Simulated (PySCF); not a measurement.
**Unknown compound**

Molecular formula: C$_{8}$H$_{11}$N. Simulated spectra:

$^{1}$H NMR (500 MHz, computed): δ 7.45 (m, 1H), 7.37 (d, 1H), 6.93 (m, 1H), 6.62 (d, 1H), 3.00 (s, 3H), 2.91 (br s, 1H), 2.16 (s, 3H).

$^{13}$C{$^{1}$H} NMR (computed): δ 151.5 (C), 135.7 (CH), 133.2 (CH), 124.9 (C), 121.9 (CH), 112.0 (CH), 32.3 (CH3), 20.3 (CH3).

How the numbers were obtained: shieldings: GIAO PBE0/pcSseg-1, structure optimised with GFN2-xTB, in PySCF 2.14 (no solvent, equivalent nuclei averaged, single conformer, non-relativistic Hamiltonian).

Referencing at the same level of theory: $^{1}$H and $^{13}$C against TMS.

Q: Choose the structure that fits.
A. CNc1ccccc1C
B. CCCc1ccccn1
C. C#C[C@@H]1C[C@@H]2CC[C@H]1N2
D. CC(C)c1ccccn1
E. CNCc1ccccc1

A: A. 

Rings plus π bonds: 4 (1 ring in the answer). 8 carbon signals for 8 carbons: no two carbons are equivalent. Carbon types of the structure: 2 × C, 4 × CH, 2 × CH3, leaving 1 H on heteroatoms. δC 151.5: aromatic carbon bearing nitrogen; an ipso carbon deshielded by its heteroatom. δC 135.7, 133.2, 121.9, 112.0: aromatic CH. δC 124.9: substituted aromatic carbon. δH 2.91: hydrogen on an aniline-type nitrogen; exchangeable, gas-phase position. δH 2.16: hydrogen on a methyl carbon on an aromatic ring; benzylic-type position, deshielded by the ring.

The others: CNCc1ccccc1 would give 6 carbon signals, not 8; CC(C)c1ccccn1 would give 7 carbon signals, not 8; CCCc1ccccn1 would give 7 signals for carbon-bound and other non-exchanging H, not 6; C#C[C@@H]1C[C@@H]2CC[C@H]1N2 would give 10 signals for carbon-bound and other non-exchanging H, not 6.

OH and NH positions are those of a molecule without intermolecular hydrogen bonds; in solution they move with solvent, concentration and temperature, and exchange usually removes their couplings. Shifts are as computed. Against solution values, carbons near 30 ppm lie about +3 ppm off and those near 130 ppm about +5 ppm. Of 1211 compounds with measured shifts, 218 miss one by over three times the rms of a fit or turn the order of signals round; such compounds aren't used in these exercises. No couplings were computed; multiplicities are counted from neighbouring protons, with m where these are inequivalent, close in shift, in a saturated or five-membered ring or joined by F or P, and br s for small geminal =CH2 splittings.

Run times: 5 timed runs behind this (PBE0/pcSseg-1 NMR shielding; inputs of 20 atoms) took 37 to 70 s of wall time each (median 51 s), on one thread (processor not recorded).
